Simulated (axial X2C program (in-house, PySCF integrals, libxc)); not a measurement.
**Photoelectron levels of AlLr by EOM-IP-CCSD**

Calculated with an axial X2C code built on PySCF integrals: two-component X2C with atomic mean-field Coulomb and Gaunt terms, Gaussian nuclei, basis Lr dyall-cv3z, Al dyall-v3z with contracted cores.

R = 2.811 Å (near the PBE0 minimum at charge 0 of the determinant lowest at the starting distance; the state shown can have its own minimum elsewhere, which is not the closed-shell reference).

Hartree–Fock spinors of AlLr (one of each Kramers pair; a window near the gap, which can cut inner shells):

| ω | occupied | ε (eV) | character |
| --- | --- | --- | --- |
| 5/2 | yes | -21.03 | 100% Lr f |
| 3/2 | yes | -21.00 | 100% Lr f |
| 1/2 | yes | -20.99 | 100% Lr f |
| 1/2 | yes | -11.54 | 54% Al s, 22% Lr s, 10% Lr p |
| 1/2 | yes | -7.02 | 48% Lr s, 22% Al p, 12% Lr p |
| 1/2 | yes | -5.53 | 42% Al p, 24% Lr p, 20% Lr d |
| 3/2 | no | 0.28 | 60% Lr p, 34% Al p, 5% Lr d |
| 1/2 | no | 0.44 | 38% Al p, 37% Lr p, 18% Lr s |
| 1/2 | no | 0.57 | 58% Lr p, 33% Lr d, 6% Al p |
| 1/2 | no | 0.97 | 56% Lr p, 31% Lr d, 8% Al p |
| 3/2 | no | 0.99 | 48% Lr d, 30% Lr p, 20% Al p |
| 3/2 | no | 1.73 | 94% Lr d, 3% Al d |

Vertical ionisation energies of AlLr to the states of AlLr⁺:

| Ω of AlLr⁺ | vertical IE (eV) | above lowest (cm⁻¹) | ionised spinor | one-hole weight |
| --- | --- | --- | --- | --- |
| 1/2 | 5.848 | 0 | 32% Al pπ, 19% Lr pπ, 16% Lr dπ | 0.94 |
| 1/2 | 7.277 | 11526 | 50% Lr sσ, 20% Al pσ, 13% Lr pσ | 0.86 |

(1) How far does the lowest EOM-IP-CCSD energy lie from the Koopmans value −ε of the highest filled spinor?

This point took 39 s on 1 thread of Arm Neoverse N1, on a shared host.

Reference electrons by ω block (each with its −ω partner): 1/2: 33, 3/2: 16, 5/2: 7, 7/2: 2. 20 electrons of AlLr correlated (inner shells frozen), 82 natural virtual spinors (a truncated set); levels can be off by some tenths of an eV. Roots sought by Ω: (1/2: 4, 3/2: 3, 5/2: 1); the list ends where they run out and leaves out roots under 60 % one-particle weight. The solver can skip a root, and states that need a further excitation, which the method places far too high, are missing though they may lie low or lowest. T1 of the reference 0.015 (Lee–Taylor). Number of frozen shells: Lr 6 s, 5 p, 3 d, 1 f; Al 2 s, 1 p. The closed-shell reference lies 0.24 eV above the lowest PBE0 determinant.

Results:

(1) 5.848 eV against 5.53 eV, a shift of 0.32 eV: relaxation of the final state lowers the energy and the loss of correlation raises it.
